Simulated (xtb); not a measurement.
xtb input (GFN1-xTB):

```bash
xtb mol.xyz --gfn 1 --opt tight --chrg 0 --uhf 0
```
mol.xyz:
```
4

F     -0.84442754    -1.21264784    -0.50851344
As     0.00430976    -0.00973490     0.39902916
F      1.47486281    -0.10210959    -0.50647003
F     -0.64623773     1.35045204    -0.44812347
```

Output:

```
-----------------------------------------------------------
     |                   =====================                   |
     |                           x T B                           |
     |                   =====================                   |
     |                         S. Grimme                         |
     |          Mulliken Center for Theoretical Chemistry        |
     |                    University of Bonn                     |
      -----------------------------------------------------------

   xtb is free software: you can redistribute it and/or modify it under
   the terms of the GNU Lesser General Public License as published by
   the Free Software Foundation, either version 3 of the License, or
   (at your option) any later version.

   xtb is distributed in the hope that it will be useful,
   but WITHOUT ANY WARRANTY; without even the implied warranty of
   MERCHANTABILITY or FITNESS FOR A PARTICULAR PURPOSE.  See the
   GNU Lesser General Public License for more details.

   Cite this work as:
   * C. Bannwarth, E. Caldeweyher, S. Ehlert, A. Hansen, P. Pracht,
     J. Seibert, S. Spicher, S. Grimme, WIREs Comput. Mol. Sci., 2020, 11,
     e01493. DOI: 10.1002/wcms.1493

   for GFN2-xTB:
   * C. Bannwarth, S. Ehlert and S. Grimme., J. Chem. Theory Comput., 2019,
     15, 1652-1671. DOI: 10.1021/acs.jctc.8b01176
   for GFN1-xTB:
   * S. Grimme, C. Bannwarth, P. Shushkov, J. Chem. Theory Comput., 2017,
     13, 1989-2009. DOI: 10.1021/acs.jctc.7b00118
   for GFN0-xTB:
   * P. Pracht, E. Caldeweyher, S. Ehlert, S. Grimme, ChemRxiv, 2019, preprint.
     DOI: 10.26434/chemrxiv.8326202.v1
   for GFN-FF:
   * S. Spicher and S. Grimme, Angew. Chem. Int. Ed., 2020, 59, 15665-15673.
     DOI: 10.1002/anie.202004239

   for ALPB and GBSA implicit solvation:
   * S. Ehlert, M. Stahn, S. Spicher, S. Grimme, J. Chem. Theory Comput.,
     2021, 17, 4250-4261. DOI: 10.1021/acs.jctc.1c00471

   for ddCOSMO and CPCM-X implicit solvation:
   * M. Stahn, S. Ehlert, S. Grimme, J. Phys. Chem. A,
     2023, XX, XXXX-XXXX. DOI: 10.1021/acs.jpca.3c04382

   for DFT-D4:
   * E. Caldeweyher, C. Bannwarth and S. Grimme, J. Chem. Phys., 2017,
     147, 034112. DOI: 10.1063/1.4993215
   * E. Caldeweyher, S. Ehlert, A. Hansen, H. Neugebauer, S. Spicher,
     C. Bannwarth and S. Grimme, J. Chem. Phys., 2019, 150, 154122.
     DOI: 10.1063/1.5090222
   * E. Caldeweyher, J.-M. Mewes, S. Ehlert and S. Grimme, Phys. Chem. Chem. Phys.
     2020, 22, 8499-8512. DOI: 10.1039/D0CP00502A

   for sTDA-xTB:
   * S. Grimme and C. Bannwarth, J. Chem. Phys., 2016, 145, 054103.
     DOI: 10.1063/1.4959605

   in the mass-spec context:
   * V. Asgeirsson, C. Bauer and S. Grimme, Chem. Sci., 2017, 8, 4879.
[...]
 molecular gradient             ...        0 min,  0.001 sec ( 43.514%)
 printout                       ...        0 min,  0.000 sec (  5.738%)

         :::::::::::::::::::::::::::::::::::::::::::::::::::::
         ::                     SUMMARY                     ::
         :::::::::::::::::::::::::::::::::::::::::::::::::::::
         :: total energy             -17.858226193108 Eh    ::
         :: gradient norm              0.000023845496 Eh/a0 ::
         :: HOMO-LUMO gap              6.658319990639 eV    ::
         ::.................................................::
         :: SCC energy               -17.865198169233 Eh    ::
         :: -> electrostatic           0.045588994356 Eh    ::
         :: repulsion energy           0.007634099655 Eh    ::
         :: dispersion energy         -0.000662123530 Eh    ::
         :: halogen bond corr.         0.000000000000 Eh    ::
         :: add. restraining           0.000000000000 Eh    ::
         :: total charge              -0.000000000000 e     ::
         :::::::::::::::::::::::::::::::::::::::::::::::::::::

           -------------------------------------------------
          |                Property Printout                |
           -------------------------------------------------

    * Orbital Energies and Occupations

         #    Occupation            Energy/Eh            Energy/eV
      -------------------------------------------------------------
         1        2.0000           -0.9530845             -25.9347
         2        2.0000           -0.9156382             -24.9158
         3        2.0000           -0.9156382             -24.9158
         4        2.0000           -0.8021205             -21.8268
         5        2.0000           -0.6511129             -17.7177
         6        2.0000           -0.6511129             -17.7177
         7        2.0000           -0.6454920             -17.5647
         8        2.0000           -0.6224442             -16.9376
         9        2.0000           -0.6224442             -16.9376
        10        2.0000           -0.6032083             -16.4141
        11        2.0000           -0.6014509             -16.3663
        12        2.0000           -0.6014509             -16.3663
        13        2.0000           -0.5737110             -15.6115 (HOMO)
        14                         -0.3290222              -8.9531 (LUMO)
        15                         -0.3290222              -8.9531
        16                         -0.1909806              -5.1968
        17                         -0.0969240              -2.6374
        18                         -0.0969240              -2.6374
        19                         -0.0935560              -2.5458
        20                          0.1914190               5.2088
        21                          0.1914190               5.2088
      -------------------------------------------------------------
                  HL-Gap            0.2446888 Eh            6.6583 eV
             Fermi-level           -0.4513666 Eh          -12.2823 eV

  Mulliken/CM5 charges         n(s)   n(p)   n(d)
     1F    -0.12649 -0.13815   1.784  5.343  0.000
     2As    0.37947  0.41446   1.847  1.989  0.784
     3F    -0.12649 -0.13815   1.784  5.343  0.000
     4F    -0.12649 -0.13815   1.784  5.343  0.000

Wiberg/Mayer (AO) data.
largest (>0.10) Wiberg bond orders for each atom

 ---------------------------------------------------------------------------
     #   Z sym  total        # sym  WBO       # sym  WBO       # sym  WBO
 ---------------------------------------------------------------------------
     1   9 F    1.421 --     2 As   1.321
     2  33 As   3.964 --     1 F    1.321     4 F    1.321     3 F    1.321
     3   9 F    1.421 --     2 As   1.321
     4   9 F    1.421 --     2 As   1.321
 ---------------------------------------------------------------------------

Topologies differ in total number of bonds
Note: The following floating-point exceptions are signalling: IEEE_DENORMAL
normal termination of xtb
Writing topology from bond orders to xtbtopo.mol

 dipole moment from electron density (au)
     X       Y       Z
   0.0100  -0.0227   0.9291  total (Debye):    2.362

           -------------------------------------------------
          |                Geometry Summary                 |
           -------------------------------------------------

      molecular mass/u    :      131.9168040
   center of mass at/Å    :        0.0002643      -0.0005969       0.0244684
  moments of inertia/u·Å² :        0.8767132E+02   0.8767132E+02   0.1212630E+03
rotational constants/cm⁻¹ :        0.1922822E+00   0.1922822E+00   0.1390171E+00

 * 3 selected distances

     #   Z          #   Z                                           value/Å
     1   9 F        2  33 As                                      1.7213166 (min)
     2  33 As       3   9 F                                       1.7213166 (max)
     2  33 As       4   9 F                                       1.7213166

 * 1 distinct bonds (by element types)

   Z      Z             #   av. dist./Å        max./Å        min./Å
   9 F   33 As          3     1.7213166     1.7213166     1.7213166

optimized geometry written to: xtbopt.xyz

           -------------------------------------------------
          | TOTAL ENERGY              -17.858226193108 Eh   |
          | GRADIENT NORM               0.000023845496 Eh/α |
          | HOMO-LUMO GAP               6.658319990639 eV   |
           -------------------------------------------------

------------------------------------------------------------------------
------------------------------------------------------------------------
 total:
 SCF:
 ANC optimizer:
```
